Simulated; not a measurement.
Reaction (ligand exchange at the Si–N bond): `[SiH3][N]([SiH3])[AlH][Cl]` + `O[Si]1(O)CO1` → `O[Si]1(O[SiH3])CO1` + `[SiH3][NH][AlH][Cl]`

Program: an electronic-structure code. Geometries: PBE0-D4/def2-TZVP. ΔE: electronic, gas phase. CCSD(T)/CBS is the MP2 limit (def2-TZVPP, def2-QZVPP) plus CCSD(T) − MP2 in def2-TZVPP, frozen cores. Functionals use def2-TZVPP. B3LYP here is the variant with VWN-RPA as its local correlation; programs differ in this. One conformer a species, not always the lowest.

```json
{"level": "B3LYP-D4", "ΔE (kJ/mol)": "-51.0"}
{"level": "HF/CBS(def2)", "ΔE (kJ/mol)": "-70.3"}
```

(1) What does CCSD(T)/CBS give? (An estimate is asked.)

Largest T1 diagnostic among the species: 0.012.

## Answers

(1) The calculation gave: -46.4 kJ/mol. The listed levels differ from it by -4.6, -23.9 kJ/mol.

In def2-TZVPP, CCSD(T) changes the Hartree–Fock value by +22.6 kJ/mol (the triples alone add +3.7 kJ/mol) and MP2 changes it by +24.4 kJ/mol. The D4 term adds +7.2 kJ/mol with B3LYP and +3.6 kJ/mol with PBE0; it sums over pairs of atoms, weighted by their polarisabilities, and B3LYP, whose exchange is more repulsive, gets the larger term.

CCSD(T)/CBS has its own doubt, a few kJ/mol and more with outer-core shells, so smaller differences from it don't rank the levels.

Wall-clock times of runs on species here (9 to 12 atoms): PBE0-D4/def2-TZVPP single point (4 runs), 3.5 to 9.5 s each on 2 threads, plus one NVIDIA H100 GPU for 2 of the runs; PBE0-D4/def2-TZVP vibrational analysis (3 runs), 1.8 to 3.2 min each on 2 threads, plus one NVIDIA H100 GPU for one of the runs. They ran on AMD EPYC 7R13 or Arm Neoverse V1. The hosts and some GPUs were shared, and the program was a development build.
